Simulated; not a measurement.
The lawrencium ion Lr+, 102 electrons, occupied as [Rn] 5f14 7s2.

All-electron calculation, scalar-relativistic Kohn-Sham, BLYP, spin-polarised, spherical densities, finite nucleus; Fermi nuclear charge, rms radius 5.95 fm (estimated from 0.836 A^(1/3) + 0.57 fm). Program: a radial shooting solver on a logarithmic mesh with Libxc functionals.

Energy parts (hartree):
total: -37493.2771
kinetic: 46607.4604
electron-nucleus: -97205.0178
Hartree: 13687.4474
exchange-correlation: -583.1670

Orbitals (lengths in bohr, moments of r in powers of bohr; r(90%) holds 90 % of the orbital's charge):
[
 {"orbital": "1s", "occ.": "2", "eigenvalue (hartree)": "-5650.838", "r(90%)": "0.0215"},
 {"orbital": "2s", "occ.": "2", "eigenvalue (hartree)": "-1105.939", "r(90%)": "0.0753"},
 {"orbital": "2p", "occ.": "6", "eigenvalue (hartree)": "-876.1216", "r(90%)": "0.0761"},
 {"orbital": "3s", "occ.": "2", "eigenvalue (hartree)": "-289.1215", "r(90%)": "0.183"},
 {"orbital": "3p", "occ.": "6", "eigenvalue (hartree)": "-226.8977", "r(90%)": "0.196"},
 {"orbital": "3d", "occ.": "10", "eigenvalue (hartree)": "-182.1231", "r(90%)": "0.186"},
 {"orbital": "4s", "occ.": "2", "eigenvalue (hartree)": "-78.48412", "r(90%)": "0.380"},
 {"orbital": "4p", "occ.": "6", "eigenvalue (hartree)": "-58.26238", "r(90%)": "0.420"},
 {"orbital": "4d", "occ.": "10", "eigenvalue (hartree)": "-41.19835", "r(90%)": "0.444"},
 {"orbital": "4f", "occ.": "14", "eigenvalue (hartree)": "-24.27718", "r(90%)": "0.443"},
 {"orbital": "5s", "occ.": "2", "eigenvalue (hartree)": "-18.57231", "r(90%)": "0.753"},
 {"orbital": "5p", "occ.": "6", "eigenvalue (hartree)": "-12.02266", "r(90%)": "0.866"},
 {"orbital": "5d", "occ.": "10", "eigenvalue (hartree)": "-6.09297", "r(90%)": "1.02"},
 {"orbital": "5f", "occ.": "14", "eigenvalue (hartree)": "-0.71678", "r(90%)": "1.57"},
 {"orbital": "6s", "occ.": "2", "eigenvalue (hartree)": "-2.88296", "r(90%)": "1.67"},
 {"orbital": "6p", "occ.": "6", "eigenvalue (hartree)": "-1.38133", "r(90%)": "2.18"},
 {"orbital": "7s", "occ.": "2", "eigenvalue (hartree)": "-0.41968", "r(90%)": "4.61"}
]

The highest occupied level is 7s at -11.420 eV. The electron density at the nucleus is 1.783e+07 e/bohr^3 (large components only). Summed over all electrons, <r^2> = 70.09 bohr^2, which gives a Langevin (diamagnetic) susceptibility term of -55.5 x 10^-6 cm^3/mol. The density falls to 0.001 e/bohr^3 at r = 4.56 bohr.

Timing: the calculation behind this took 0.46 s of wall time on one thread (processor not recorded).
